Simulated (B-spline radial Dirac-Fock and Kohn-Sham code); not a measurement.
Core-hole lifetimes of Nb⁵⁺

System: niobium as Nb⁵⁺ in the configuration [Ar] 3d10 4s2 4p6, inside a Watson sphere of charge -5 and radius 1.8 Å (a model of the Madelung potential; inside it an electron's potential energy is raised by 40.0 eV).

Calculated with a radial finite-basis atomic code, using independent-particle rates on relativistic LDA orbitals of the hole state (multipoles up to L = 3, Coulomb Auger matrix elements, transition energies from Dirac-Fock).

Partial widths are in eV. Coster-Kronig decay leaves a hole in the same principal shell; its rates are the weakest part of the model, often 1.5 to 2.5 times too large and more for N holes. Holes without an open Auger channel, or with an unreliable SCF state, are not listed.

```
      hole  radiative   Auger  Coster-Kronig   total  fluorescence yield  lifetime (fs)
    K (1s)       3.05    1.03              0    4.08               0.747          0.161
   L1 (2s)     0.0387   0.977           4.77    5.78             0.00670          0.114
L2 (2p1/2)     0.0558    1.44          0.155    1.65              0.0338          0.398
L3 (2p3/2)     0.0542    1.55              0    1.60              0.0338          0.411
   M1 (3s)   0.000681   0.138           6.73    6.87            9.91e-05         0.0958
M2 (3p1/2)   0.000545   0.157           2.87    3.03            0.000180          0.217
M3 (3p3/2)   0.000477   0.162           3.08    3.24            0.000147          0.203
M4 (3d3/2)   3.76e-05  0.0420              0  0.0420            0.000894           15.7
M5 (3d5/2)   3.50e-05  0.0460              0  0.0461            0.000759           14.3
```
